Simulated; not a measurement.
Reactions of C$_{2}$H$_{7}$AlSi, SMILES `C[SiH]1[CH2][AlH]1`.

Gas-phase electronic energies from the program, PBE0-D4/def2-TZVP geometries. CCSD(T)/CBS adds triple-zeta CCSD(T) − MP2 to the extrapolated MP2 energy (def2 sets, frozen cores). This one scheme is used for every species, atoms too. Functionals use def2-TZVPP. Open shells (•) are unrestricted, without spin–orbit coupling. Spin–orbit coupling would lower the free atoms: a little for Al, C, Si. For Ge, Se outer-core shells are correlated without core-valence functions, so the limit isn't a true one: a few kJ/mol of doubt a bond, and 10 to 20 or more in all where bonds break to atoms. Scalar relativity is left out up to krypton. One conformer a species, not always the lowest.

```csv
reaction,CCSD(T)/CBS(def2) (kcal/mol)
`C[SiH]1[CH2][AlH]1` → `[CH2]1[AlH][SiH2]1` + `[CH2]` (triplet),113.6
`C[SiH]1[CH2][AlH]1` → `[AlH2][CH]1C[SiH2]1`,3.2
`C[SiH]1[CH2][AlH]1` + `[NH2][GeH2][OH]` → `C[NH][GeH2][OH]` + `[CH2]1[AlH][SiH2]1`,?
`C[SiH]1[CH2][AlH]1` + `[CH3][Ge]([OH])([F])[Cl]` → `Cl[SiH]1[CH2][AlH]1` + `[CH3][Ge]([CH3])([OH])[F]`,-4.0
`C[SiH]1[CH2][AlH]1` → Al• + 2 C• + 7 H• + Si•,876.6
`C[SiH]1[CH2][AlH]1` + `C[SiH2][GeH2][F]` → `C[SiH2][SiH]1[CH2][AlH]1` + `[CH3][GeH2][F]`,?
`C[SiH]1[CH2][AlH]1` + H–F → `F[SiH]1[CH2][AlH]1` + CH₄,-32.1
`C[SiH]1[CH2][AlH]1` + `C[O][Ge][SH]` → `C[O][Ge][S]C` + `[CH2]1[AlH][SiH2]1`,11.8
`C[SiH]1[CH2][AlH]1` + H₂Se → `[SeH][SiH]1[CH2][AlH]1` + CH₄,-19.4
`C[SiH]1[CH2][AlH]1` + SiH₄ → `[SiH3][SiH]1[CH2][AlH]1` + CH₄,?
```

Q: Fill in the missing values. (Best estimate.)

A: The calculation gave: `C[SiH]1[CH2][AlH]1` + `[NH2][GeH2][OH]` → `C[NH][GeH2][OH]` + `[CH2]1[AlH][SiH2]1`: +17.6 kcal/mol; `C[SiH]1[CH2][AlH]1` + `C[SiH2][GeH2][F]` → `C[SiH2][SiH]1[CH2][AlH]1` + `[CH3][GeH2][F]`: -0.8 kcal/mol; `C[SiH]1[CH2][AlH]1` + SiH₄ → `[SiH3][SiH]1[CH2][AlH]1` + CH₄: -5.8 kcal/mol.

Largest T1 diagnostic: 0.018, for Al•.

Wall-clock times of runs on species here (2 to 14 atoms): PBE0-D4/def2-TZVPP single point (21 runs), 0.15 to 12 s each on 2 to 4 threads; PBE0-D4/def2-TZVP vibrational analysis (18 runs), 1.2 s to 3.8 min each on 2 to 4 threads, plus one NVIDIA H100 GPU for 2 of the runs. They ran on various AMD EPYC, Arm Neoverse and Intel Xeon processors (where recorded). Some hosts and some GPUs were shared, and the program was a development build.
